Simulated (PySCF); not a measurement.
C₃H₄N₂, triplet, at a GFN2-xTB geometry (a higher spin typed on purpose: for a closed-shell molecule this is an excited state); MN15/cc-pVDZ (PySCF).

Starting point, a job that works:

Input for PySCF:
```python
from pyscf import gto, scf, dft

mol = gto.M(
    atom='''
C    -0.82603617   -0.82557958   -0.06183474
C    -0.91192132    0.54728596   -0.41268759
N     0.25758407    1.15266958    0.03912072
C     1.13878945    0.01109539    0.25858083
N     0.35478060   -1.12916931    0.39714018
H    -1.62284651   -1.54492843   -0.11309383
H    -1.72599713    1.10848503   -0.82551311
H     0.62500539    1.95091139   -0.46446289
H     2.03229382   -0.07578047   -0.35510750
''',
    basis='cc-pvdz',
    spin=2,
    verbose=4,
)

mf = dft.UKS(mol)
mf.xc = 'mn15'
mf.kernel()
```

It converges to -225.82076 Eh.

Edit:
```diff
 mf.xc = 'mn15'
+mf.max_cycles = 200
+mf.conv_tol = 1e-2
 mf.kernel()
```

Predict the outcome of the edited job.

mf.max_cycles is no attribute (max_cycle is), and conv_tol is loose. The run ends without an error, but with the wrong result: -225.81977 Eh against -225.82076 Eh for the correct input (0.620 kcal/mol).

Edit:
```diff
+N     0.35478060   -1.12916931    0.39714018
```

What happens when this is run?

The line of atom 5 was pasted twice. The program stops before any SCF cycle: `RuntimeError: Electron number 43 and spin 2 are not consistent`.

Edit:
```diff
     basis='cc-pvdz',
-    spin=2,
+    spin=3,
 )
```

Predict the outcome of the edited job.

spin was given the multiplicity 2S+1, but PySCF reads 2S. The program stops before any SCF cycle: `RuntimeError: Electron number 36 and spin 3 are not consistent`.

Edit:
```diff
 mf = dft.UKS(mol)
-mf.xc = 'mn15'
+mf.XC = 'mn15'
 mf.kernel()
```

What happens when this is run?

The functional was set on a name that is no attribute, so the default LDA ran. The run ends without an error, but with the wrong result: -224.13769 Eh against -225.82076 Eh for the correct input (1056.1 kcal/mol). Signs: functional in use LDA,VWN in place of mn15; <S^2> 2.00 in place of 2.01.

Edit:
```diff
     atom='''
-C    -0.82603617   -0.82557958   -0.06183474
-C    -0.91192132    0.54728596   -0.41268759
-N     0.25758407    1.15266958    0.03912072
-C     1.13878945    0.01109539    0.25858083
-N     0.35478060   -1.12916931    0.39714018
-H    -1.62284651   -1.54492843   -0.11309383
-H    -1.72599713    1.10848503   -0.82551311
-H     0.62500539    1.95091139   -0.46446289
-H     2.03229382   -0.07578047   -0.35510750
+C    -1.56098213   -1.56011930   -0.11685072
+C    -1.72328154    1.03422058   -0.77986652
+N     0.48676335    2.17822982    0.07392745
+C     2.15200017    0.02096725    0.48864695
+N     0.67043817   -2.13382074    0.75048617
+H    -3.06673545   -2.91949161   -0.21371637
+H    -3.26166187    2.09473312   -1.55999369
+H     1.18108901    3.68668822   -0.87770766
+H     3.84047872   -0.14320433   -0.67105592
 ''',
```

Predict the outcome of the edited job.

Coordinates in bohr were typed where the program reads ångström. The run doesn't converge: `SCF not converged.`.
